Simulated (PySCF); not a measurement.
**Spin-rotation constants: `C(=C)C(C)(C)CC`, C₇H₁₄**

Molfile (atoms numbered from 1):
```
C7H14
     RDKit          3D

 21 20  0  0  0  0  0  0  0  0999 V2000
   -1.7296    1.1036    1.1759 C   0  0  0  0  0  0  0  0  0  0  0  0
   -0.8623    0.1136    1.0832 C   0  0  0  0  0  0  0  0  0  0  0  0
   -0.1832   -0.3936   -0.1617 C   0  0  0  0  0  0  0  0  0  0  0  0
   -0.5389    0.4197   -1.4056 C   0  0  0  0  0  0  0  0  0  0  0  0
   -0.6360   -1.8464   -0.3778 C   0  0  0  0  0  0  0  0  0  0  0  0
    1.3415   -0.3900    0.0710 C   0  0  0  0  0  0  0  0  0  0  0  0
    1.9214    0.9931    0.3464 C   0  0  0  0  0  0  0  0  0  0  0  0
   -2.1663    1.3802    2.1214 H   0  0  0  0  0  0  0  0  0  0  0  0
   -2.0472    1.6841    0.3275 H   0  0  0  0  0  0  0  0  0  0  0  0
   -0.5863   -0.4329    1.9778 H   0  0  0  0  0  0  0  0  0  0  0  0
   -1.5977    0.3206   -1.6331 H   0  0  0  0  0  0  0  0  0  0  0  0
    0.0289    0.0550   -2.2590 H   0  0  0  0  0  0  0  0  0  0  0  0
   -0.3124    1.4726   -1.2660 H   0  0  0  0  0  0  0  0  0  0  0  0
   -0.3794   -2.4631    0.4811 H   0  0  0  0  0  0  0  0  0  0  0  0
   -0.1540   -2.2654   -1.2587 H   0  0  0  0  0  0  0  0  0  0  0  0
   -1.7139   -1.8888   -0.5203 H   0  0  0  0  0  0  0  0  0  0  0  0
    1.5620   -1.0392    0.9222 H   0  0  0  0  0  0  0  0  0  0  0  0
    1.8326   -0.8207   -0.8050 H   0  0  0  0  0  0  0  0  0  0  0  0
    2.9739    0.9113    0.6103 H   0  0  0  0  0  0  0  0  0  0  0  0
    1.8428    1.6333   -0.5281 H   0  0  0  0  0  0  0  0  0  0  0  0
    1.3951    1.4702    1.1704 H   0  0  0  0  0  0  0  0  0  0  0  0
  1  2  2  0
  2  3  1  0
  3  4  1  0
  3  5  1  0
  3  6  1  0
  6  7  1  0
  1  8  1  0
  1  9  1  0
  2 10  1  0
  4 11  1  0
  4 12  1  0
  4 13  1  0
  5 14  1  0
  5 15  1  0
  5 16  1  0
  6 17  1  0
  6 18  1  0
  7 19  1  0
  7 20  1  0
  7 21  1  0
M  END
```

Method: GIAO CAM-B3LYP/pcSseg-1 magnetisability, rotational g tensor and spin-rotation constants, non-relativistic, gas phase in PySCF. Geometry: GFN2-xTB.

Give the nuclear spin-rotation constants along the inertial axes (H = +C I·J) beside the isotropic shieldings.

Rotational constants 2.7877, 2.3271, 1.8213 GHz. A star marks the isotopologue with that one atom substituted, in its own axes.
```csv
atom,isotope,Caa (kHz),Cbb (kHz),Ccc (kHz),mean (kHz),σ (ppm)
H8,1H,-0.156,-0.051,-0.088,-0.098,26.5
H9,1H,-0.299,-0.257,0.162,-0.131,26.6
H10,1H,-0.303,-0.255,0.191,-0.122,25.8
H11,1H,0.010,-0.252,-0.175,-0.139,30.7
H12,1H,-0.177,-0.124,-0.165,-0.155,31.1
H13,1H,-0.299,-0.007,-0.153,-0.153,30.4
H14,1H,-0.331,-0.253,0.051,-0.178,30.7
H15,1H,-0.200,-0.073,-0.177,-0.150,30.7
H16,1H,0.043,-0.250,-0.200,-0.135,30.8
H17,1H,-0.293,-0.275,0.054,-0.171,30.5
H18,1H,-0.175,-0.081,-0.178,-0.144,30.5
H19,1H,0.004,-0.259,-0.167,-0.141,30.9
H20,1H,-0.310,-0.261,0.039,-0.177,30.9
H21,1H,-0.188,-0.069,-0.186,-0.148,30.8
C1,13C*,0.632,0.558,0.776,0.655,65.1
C2,13C*,0.746,0.681,0.965,0.797,23.7
C3,13C*,0.476,0.409,0.345,0.410,144.9
C4,13C*,0.444,0.378,0.249,0.357,161.7
C6,13C*,0.440,0.453,0.327,0.406,145.7
C7,13C*,0.379,0.295,0.254,0.309,173.5
```
For the geometry as given, no vibrational averaging.

How do the rotational constants and the g tensor change when H8, H9, H10, H11, H12, H13, H14, H15, H16, H17, H18, H19, H20, H21 are replaced by deuterium?

Constants 2.1535, 1.8418, 1.4677 GHz; g 0.0011, 0.0007, -0.0053, against 0.0005, 0.0016, -0.0065 before.

Timing: the PySCF run behind this (21 atoms in its input) took 42 s (wall time) on one thread of Arm Neoverse V2, with a peak memory of 1 GiB. The host was shared, so the time is rough.
